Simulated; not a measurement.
Reactions of C₃H₇AlO, SMILES `C[C]1(C)[O][AlH]1`.

Program: an electronic-structure code. Geometries: PBE0-D4/def2-TZVP. ΔE: electronic, gas phase. CCSD(T)/CBS is the MP2 limit (def2-TZVPP, def2-QZVPP) plus CCSD(T) − MP2 in def2-TZVPP, frozen cores. For Se outer-core shells are correlated without core-valence functions, which leaves a few kJ/mol of doubt a bond. Scalar relativity is left out up to krypton. One conformer a species, not always the lowest.

| reaction | CCSD/CBS(def2) (kJ/mol) | CCSD(T)/CBS(def2) (kJ/mol) |
| --- | --- | --- |
| `C[C]1(C)[O][AlH]1` + `CC1C=N1` → `CC1(C)C=N1` + `C[CH]1[O][AlH]1` | 0 | 1 |
| `C[C]1(C)[O][AlH]1` + `CC[SeH]` → `CC[Se]C` + `C[CH]1[O][AlH]1` | 16 | 17 |
| `C[C]1(C)[O][AlH]1` + `NC(O)(F)F` → `COC(N)(F)F` + `C[CH]1[O][AlH]1` | 59 | 61 |
| `C[C]1(C)[O][AlH]1` + `NC[SeH]` → `CNC[SeH]` + `C[CH]1[O][AlH]1` | 41 | 42 |

Largest T1 diagnostic: 0.016, for `C[CH]1[O][AlH]1`.

Wall times of runs on species here: PBE0-D4/def2-TZVP vibrational analysis (7 runs), 97 s to 2.9 min each. They ran on 2 to 4 threads of Arm Neoverse V1 or Arm Neoverse V2 (where recorded). Some shared hosts; development build.
